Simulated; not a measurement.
Program: an electronic-structure code. Geometries: PBE0-D4/def2-TZVP. ΔE: electronic, gas phase. CCSD(T)/CBS is the MP2 limit (def2-TZVPP, def2-QZVPP) plus CCSD(T) − MP2 in def2-TZVPP, frozen cores. This one scheme is used for every species. Functionals use def2-TZVPP. B3LYP here is the variant with VWN-RPA as its local correlation; programs differ in this. One conformer a species, not always the lowest.

Consider the ligand exchange at a B–N bond: `NB(F)Cl` + `OC(F)(F)F` → `FB(Cl)OC(F)(F)F` + NH₃.

| level | ΔE (eV) |
| --- | --- |
| r2SCAN0-D4 | 0.21 |
| BLYP | 0.23 |
| B3LYP | 0.24 |
| LC-ωPBE | 0.27 |
| MP2/def2-SVP | 0.20 |
| SCS-MP2/def2-TZVPP | 0.18 |
| MP2/CBS(def2) | 0.20 |
| CCSD/CBS(def2) | 0.18 |

Problem. What does CCSD(T)/CBS give? (Best estimate.)

Solution. Computed: +0.17 eV. The listed levels differ from it by 0.04, 0.06, 0.07, 0.10, 0.03, 0.01, 0.03, 0.01 eV.

Largest T1 diagnostic among the species: 0.012.

The D4 term adds −0.04 eV with B3LYP and −0.02 eV with PBE0; it sums over pairs of atoms, weighted by their polarisabilities, and B3LYP, whose exchange is more repulsive, gets the larger term. Leaving LDA and LC-ωPBE aside and taking each functional with its dispersion term where it has one, the values, not all of them listed here, spread over 0.11 eV, from B97M-V to HSE06-D4.

CCSD(T)/CBS has its own doubt, a few kJ/mol and more with outer-core shells, so smaller differences from it don't rank the levels.

Wall-clock times of runs on species here (4 to 8 atoms): CCSD(T)/def2-SVP single point (4 runs), 0.51 to 3.1 s each on 2 threads, plus one NVIDIA H100 GPU for one of the runs; PBE0-D4/def2-TZVP vibrational analysis (4 runs), 7.5 s to 1.8 min each on 2 threads, plus one NVIDIA H100 GPU for one of the runs. The processor was AMD EPYC 7R13 (where recorded). Some hosts and some GPUs were shared, so the times are rough. The program was a development build.
